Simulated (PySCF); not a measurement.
Cost against size for one kind of job: PBE0-D3(BJ)/def2-SVP geometry optimisation, gas phase, def2 core potentials past Kr in PySCF; work: geometry optimisation from a GFN2-xTB start shaken at random. Hardware: one thread, Arm Neoverse N1 (aarch64), shared host. Other jobs ran on the host; a repeat could differ by tens of per cent or more. Peak memory is the resident size of the whole Python process, interpreter and libraries included.

| species (SMILES) | atoms | electrons | basis functions | SCF cycles | gradient evaluations | wall time | peak memory |
| --- | --- | --- | --- | --- | --- | --- | --- |
| C[Te][Te]C | 10 | 122 | 110 | 36 | 5 | ? | ? |
| CO[C@@H](F)C(N)=O | 13 | 56 | 128 | 44 | 6 | 57 s | 0.49 GiB |
| CC(=O)O[SiH2]O[SiH3] | 15 | 72 | 146 | 110 | 17 | 4.4 min | 0.57 GiB |
| O=C(CO[SiH3])O[SiH3] | 15 | 72 | 146 | 50 | 7 | ? | ? |
| CS[C@H]1CC[C@@H](CO)CC1 | 26 | 88 | 224 | 50 | 8 | ? | ? |

Task: Estimate the withheld figures.

Result: `C[Te][Te]C`: 53 s, 0.45 GiB; `O=C(CO[SiH3])O[SiH3]`: 1.7 min, 0.57 GiB; `CS[C@H]1CC[C@@H](CO)CC1`: 7.0 min, 0.94 GiB.

Task: With all rows, how does the wall time grow with the number of basis functions N?

Result: A straight line through log(time) against log(N) has slope 3.1 between N = 110 and 224, and the rows scatter about it by a factor of about 1.7 (standard error of the fit). This is a fit to these rows, whose iteration counts differ, not the method's formal scaling.

Task: Which species took longest, and how many times the shortest run?

Result: `CS[C@H]1CC[C@@H](CO)CC1`, at 7.0 min: about 7.9 times the shortest (53 s).
